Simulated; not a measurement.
Results of a calculation; reference values are marked as such.
Co4+, 23 electrons, occupied as [Ar] 3d5 (the NIST ground configuration). Code: a radial shooting solver on a logarithmic mesh with Libxc functionals. Model: scalar-relativistic Kohn-Sham, exchange-only r2SCAN, spin-polarised, spherical densities, finite nucleus; open shells are filled with parallel spins first; meta-GGA in the generalised Kohn-Sham scheme; Fermi nuclear charge, rms radius 3.7875 fm.

X-ray form factor f0, the Fourier transform of the density (f0(0) = 23):

sin(theta)/lambda (1/angstrom),f0 (electrons)
0.05,22.801
0.1,22.221
0.15,21.313
0.2,20.154
0.25,18.830
0.3,17.427
0.4,14.663
0.5,12.261
0.6,10.371
0.8,7.983
1,6.743
1.25,5.777
1.5,4.944
2,3.432

Run time: the run behind this needed 0.11 s of wall time on one thread of Arm Neoverse V2. The host was shared, so the time is rough.
